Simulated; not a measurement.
Species: neutral platinum. Configuration: [Kr] 4d10 4f14 5s2 5p5 5d9 6s2 (not the ground configuration). All-electron calculation, Dirac Kohn-Sham, XLYP, spin-unpolarised, spherical densities, point nucleus; open shells fill j = l - 1/2 first. Program: a radial shooting solver on a logarithmic mesh with Libxc functionals.

Unscreened Slater integrals over Kohn-Sham orbitals (eV). Large and small components are both included. Empty in this configuration: 6p1/2.

integral,value
"F0(6s1/2,6s1/2)",8.7305
"F0(6s1/2,5d5/2)",10.421
"G2(6s1/2,5d5/2)",2.6008
"F0(6s1/2,5d3/2)",10.515
"G2(6s1/2,5d3/2)",2.3795
"F0(6s1/2,5p3/2)",11.019
"G1(6s1/2,5p3/2)",0.79745
"F0(6s1/2,6p1/2)",6.9607
"G1(6s1/2,6p1/2)",4.0716
"F0(5d5/2,5d5/2)",15.134
"F2(5d5/2,5d5/2)",7.6752
"F4(5d5/2,5d5/2)",5.0277
"F0(5d5/2,5d3/2)",15.462
"F2(5d5/2,5d3/2)",7.8521
"G2(5d5/2,5d3/2)",7.8408
"G4(5d5/2,5d3/2)",5.1441
"F0(5d5/2,5p3/2)",17.594
"F2(5d5/2,5p3/2)",8.5269
"G1(5d5/2,5p3/2)",10.226
"G3(5d5/2,5p3/2)",6.2978
"F0(5d5/2,6p1/2)",7.6701
"G3(5d5/2,6p1/2)",0.92020
"F0(5d3/2,5d3/2)",15.811
"F2(5d3/2,5d3/2)",8.0573
"F0(5d3/2,5p3/2)",18.110
"F2(5d3/2,5p3/2)",8.9486
"G1(5d3/2,5p3/2)",10.935
"G3(5d3/2,5p3/2)",6.7385
"F0(5d3/2,6p1/2)",7.7070
"G1(5d3/2,6p1/2)",1.1331
"F0(5p3/2,5p3/2)",21.776
"F2(5p3/2,5p3/2)",11.716
"F0(5p3/2,6p1/2)",7.8989
"G2(5p3/2,6p1/2)",0.27384
"F0(6p1/2,6p1/2)",5.9590

Time and hardware: the run behind this took 0.29 s of wall time on one thread (processor not recorded).
